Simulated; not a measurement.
A structure relaxed at PBE0-D4/def2-TZVP, charge 0, multiplicity 1:

```xyz
11

C     0.6019    1.8965   -0.6333
O    -0.4944    0.9932   -0.5508
B    -0.3524   -0.2062   -0.0094
O     0.8094   -0.7982    0.5530
C    -0.0240   -1.9354    0.8060
C    -1.1778   -1.5002    0.3111
F    -2.3749   -2.0507    0.2196
H     0.7674    2.1405   -1.6831
H     0.3392    2.8057   -0.0917
H     1.5086    1.4632   -0.2082
H     0.3970   -2.8084    1.2868
```

Q: Give its formula and SMILES.

A: C3H4BFO2, `COB1OC=C1F`.

Q: Point group (tolerance 0.08 Å, 0.16 Å for H)?

A: Cs.

Q: Summarise the bond lengths by kind.

A: 2 × C–O 1.423 to 1.432 Å; 4 × C–H 1.082 to 1.091 Å; 2 × B–O 1.324 to 1.420 Å; 1 × B–C 1.568 Å; 1 × C–C 1.329 Å; 1 × C–F 1.321 Å.

Program: an electronic-structure code.

Wall times of runs on this molecule (11 atoms): PBE0-D4/def2-TZVP relaxation, 39 s; PBE0-D4/def2-TZVP vibrational analysis, 1.9 min. They ran on 4 threads (processor not recorded). The program was a development build.
